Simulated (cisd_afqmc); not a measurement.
Input (AFQMC/CISD/cc-pV(T+d)Z; cisd_afqmc is a phaseless AFQMC code with CISD trial states that reads the integrals written by the unnamed code): A basis named .json is the Basis Set Exchange file of that set.

Unnamed-code input:
```python
import cisd_afqmc

open("ham.yaml", "w").write("""\
crystal:
  periodic: [false, false, false]
  atoms:
    - {symbol: C, position_ang: [-0.82168400, 0.17861600, 0.76570800]}
    - {symbol: S, position_ang: [0.47351600, -0.05938400, -0.34459200]}
    - {symbol: H, position_ang: [-0.58798400, 0.70861600, 1.69010800]}
    - {symbol: H, position_ang: [-1.84518400, -0.10818400, 0.52370800]}
    - {symbol: H, position_ang: [-0.21298400, -0.72198400, -1.29459200]}
basis:
  gaussian:
    orbitals: cc-pV_T+d_Z.json
magnetization: {spin_polarized: true, initial_magnetization: 1}
correlation: {method: ccsd, electrons: outside_noble_gas, hamiltonian_folder: ham}
""")
rep = cisd_afqmc.dft("ham.yaml")
e_ccsd = rep["correlation"]["coupled_cluster"]["energy"]["hartree"]
out = cisd_afqmc.run("ham", e_ccsd, trial="CISD", walkers=1000, populations=1, threads=12, dt=0.005, steps=40, early=24, settle=10, least=100,
    cut=5e-5, rank_cut=2e-4, target=0.0004, seconds=1000, seed=4, memory=62639, gpu=True)
```

Output:

```
orbitals 105, occupied [7, 6], factors 535 of 628, rank of the doubles 486 of 1280
E(HF) = -437.131021
E(CCSD) on the cut factors = -437.494430, shift to the whole factors -0.000008
Energy of the trial state on the determinant = -437.494380
  tau behind 7.2 of longer steps, mean of the populations' last blocks
   2.0  -437.51156
   4.0  -437.51049
   6.0  -437.51052
   8.0  -437.51041
  10.0  -437.51200
  12.0  -437.51087
  14.0  -437.51113
  16.0  -437.50977
  18.0  -437.51107
  20.0  -437.51113
  22.0  -437.51120
blocks 100 (0 outliers left out), error by blocks joined: 1: 0.00015, 2: 0.00019, 4: 0.00022, 8: 0.00020
E(AFQMC/CISD) = -437.51086 +/- 0.00022
```
